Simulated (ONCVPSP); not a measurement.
**Cutoff test, Tm (Z = 69), ONCV**

| Item | Value |
| --- | --- |
| Element | Tm (Z = 69) |
| Generator | ONCVPSP 4.0.1 |
| Type | optimised norm-conserving Vanderbilt (ONCV) |
| Functional | PBE |
| Relativity | scalar-relativistic |
| Frozen core | [Kr] 4d10 |
| Valence charge | 23 |
| Reference configuration | 4f13 5s2 5p6 6s1.5 6p0.5 |
| Partial waves | 5s+6s: rc 2.10 bohr, ncon 4, nbas 7, qcut 7.3 1/bohr, 2 projectors; 5p+6p: rc 2.65 bohr, ncon 3, nbas 7, qcut 5.3 1/bohr, 2 projectors; d scattering state at 0.03 Ha: rc 2.95 bohr, ncon 4, nbas 7, qcut 3.4 1/bohr, 2 projectors, debl 4 Ha; 4f: rc 0.95 bohr, ncon 3, nbas 7, qcut 20.1 1/bohr, 2 projectors, debl 3.7 Ha |
| Local potential | polynomial inside 0.70 bohr (lpopt 3, dvloc0 4 Ha) |
| Core correction | Teter function, fcfact 5.5, rcfact 1.25 |

In the d channel the program set the typed energies aside and used -0.049, 3.951 Ha.

For each optimised wave give the share of its norm inside rc, the residual kinetic energy above qcut (Ha) and the cutoffs (Ha) for errors of 10, 1, 0.1 and 0.01 mHa per electron.

```
         wave  norm inside rc  residual KE  10 mHa  1 mHa  0.1 mHa     0.01 mHa
           5s           0.966      5.6e-08    11.0   15.2     18.5         21.2
           6s           0.063      1.4e-08     7.0   13.2     17.2         20.4
           5p           0.969      6.4e-08     6.5    8.5     10.3         11.6
           6p           0.040      7.7e-09     3.9    6.3      8.3         10.0
d projector 1           0.479      1.7e-03     4.6    7.0     18.0         21.1
d projector 2           0.160      4.2e-01    13.6   25.0     28.7         38.9
           4f           0.726      4.4e-05   138.2  159.4    180.0  not reached
f projector 2           0.047      3.0e-07   124.5  149.1    168.3        183.4
```

The occupied waves need 159 Ha and 180 Ha for 1 and 0.1 mHa. Note: ghosts flagged at negative energy: s at -283.4 eV, p at -3.9 eV; GHOST(+) flagged for d at 81.2 eV. A true bound ghost makes a file unfit for plane-wave use. Tests left out (the all-electron energies of this program are off by 10 to 40 meV for near-neutral 4f atoms).

Timing: the ONCVPSP run behind this took 5.7 s (wall time) on one thread (processor not recorded).
